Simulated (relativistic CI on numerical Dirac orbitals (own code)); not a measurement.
Computed by Dirac-Coulomb-Breit CI, orbitals from a KLI potential per configuration, a model potential for QED, unscaled Slater integrals (own radial code, finite nucleus).

The strongest absorption lines from the ground level of an ion, among the configurations computed and to levels below about 4590 eV (vacuum wavelength in nm, gf): 0.28146 (4.3), 0.28229 (5.4), 0.28232 (6.2), 0.28344 (1.1), 0.28359 (1.6), 0.31131 (0.54), 0.31440 (0.99), 1.5142 (0.69).

Question: Which ion is it?
A. Cf LXX
B. Ds LXXXIV
C. Cf LXXII
D. Rf LXXVIII

Answer: C. Cf LXXII has 27 electrons and the ground level 3s²3p⁶3d⁹ ²D5/2; the strongest line goes to 3s²3p⁶3d⁸4f ²D°5/2. The pattern of lines fixes the number of electrons, and along that sequence the line energies rise steadily with the charge (about as its square where n changes within one kind of shell, about linearly where n is kept but much faster in heavy ions where fine structure, which grows about as Z⁴, sets the gap, and irregularly where shells cross), which fixes Z. Configurations outside the model, such as inner-shell arrays, can give stronger lines. At this charge energies of transitions that change n are usually good to better than 1 %, and those within a shell (Δn = 0) to a few per cent.

LS names give the leading component of a level, which can be under half, so a name can repeat, a term be missing and a line seem to break the LS rules.

The calculation behind this took 0.49 s of wall time on one thread (processor not recorded).
